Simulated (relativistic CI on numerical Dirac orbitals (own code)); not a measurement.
Radial Dirac CI calculation of Pu IV: levels, rates and radial parameters.

Command:

```sh
python run_levels.py task.json out
```

Input:

```
atom Pu  Z=94  charge=3  electrons=91
nucleus A=244  rms_radius_fm=5.8948
hamiltonian dirac-coulomb  breit=on  qed=on  c_scale=1
orbitals kli  potential=per-configuration
slater_scale 0.85
correlation p86
mixing on
configurations
  [Rn] 5f5
  [Rn] 5f4 6d
  [Rn] 5f3 6d2
  [Rn] 5f4 7s
  [Rn] 5f4 7p
  [Rn] 5f4 5g
  [Rn] 5f3 7s2
  [Rn] 5f4 8s
end
```

Hardware: one thread of Intel Xeon Platinum 8259CL, on a shared host. Rates were computed among at most 60 levels.

Q: How large is the problem, and how long does it take?

A: 5410 determinants at the lowest M give 5410 levels; 83 SCF iterations in all; about 6.8 s of CPU and 0.22 GiB at the peak.
